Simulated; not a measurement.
`[CH3][Sb]([OH])[GaH2]` + `CC[SiH3]` → `[SiH3]C[CH2][GaH2]` + `[CH3][SbH][OH]` at 298.15 K and 1 bar (formal exchange of groups at a Ga–Sb bond).

Gas-phase electronic energies from the program, PBE0-D4/def2-TZVP geometries. CCSD(T)/CBS is the MP2 limit (def2-TZVPP, def2-QZVPP) plus CCSD(T) − MP2 in def2-TZVPP, frozen cores. Elements past krypton have def2 core potentials. For Ga, Sb outer-core shells are correlated without core-valence functions, which leaves a few kJ/mol of doubt a bond. Scalar relativity is left out up to krypton. Each species was taken in one conformer, which may not be the lowest.

```tsv
species	CCSD(T)/CBS energy (Eh)	H − E (kJ/mol)	S (J/(mol·K))
`[CH3][Sb]([OH])[GaH2]`	-2280.79831	189.3	394.5
`CC[SiH3]`	-369.99568	252.6	298.1
`[SiH3]C[CH2][GaH2]`	-2294.51635	265.8	348.6
`[CH3][SbH][OH]`	-356.25469	165.2	318.3
```

H − E and S are ideal-gas, rigid-rotor, harmonic terms from PBE0-D4/def2-TZVP, for one conformer and one mirror image of each species. 1 Eh = 2625.50 kJ/mol, R = 8.31446 J/(mol·K).

Q: By hand: ΔE, ΔH, ΔS and ΔG.

A: ΔE = (-2294.51635) + (-356.25469) − (-2280.79831) − (-369.99568) = 0.02295 Eh = 60.3 kJ/mol. Δ(H − E) = 265.8 + 165.2 − 189.3 − 252.6 = -10.9, so ΔH = 49.4 kJ/mol. ΔS = 348.6 + 318.3 − 394.5 − 298.1 = -25.7 J/(mol·K). ΔG = 49.4 − 298.15 × (-25.7)/1000 = 57.1 kJ/mol.

Q: By hand: the equilibrium constant, and the temperature at which ΔG would vanish if ΔH and ΔS stayed fixed.

A: log₁₀ K = −ΔG/(RT ln 10) = -10.0. ΔH and −TΔS have one sign here, so there is no such temperature.

ΔH outweighs TΔS. A doubt of 5 kJ/mol in ΔE shifts log₁₀ K by 0.9 here. Other conformers and mirror images would add mixing entropy, several J/(mol·K) or more a flexible species. These are equilibria of isolated gas molecules and say nothing of rates. Largest T1 diagnostic: 0.014 (customary marks: 0.02 for closed shells, 0.045 for open ones).

Wall times of runs on species here (8 to 13 atoms): PBE0-D4/def2-TZVPP single point (4 runs), 2.4 to 4.8 s each; MP2/def2-QZVPP single point (4 runs), 15 to 40 s each; PBE0-D4/def2-TZVP relaxation (4 runs), 15 to 65 s each; PBE0-D4/def2-TZVP vibrational analysis (4 runs), 84 s to 3.8 min each; CCSD(T)/def2-TZVPP single point (4 runs), 73 s to 4.9 min each. They ran on 2 to 4 threads of Arm Neoverse V1 or Arm Neoverse V2 (where recorded). Some hosts were shared with other jobs. The program was a development build.
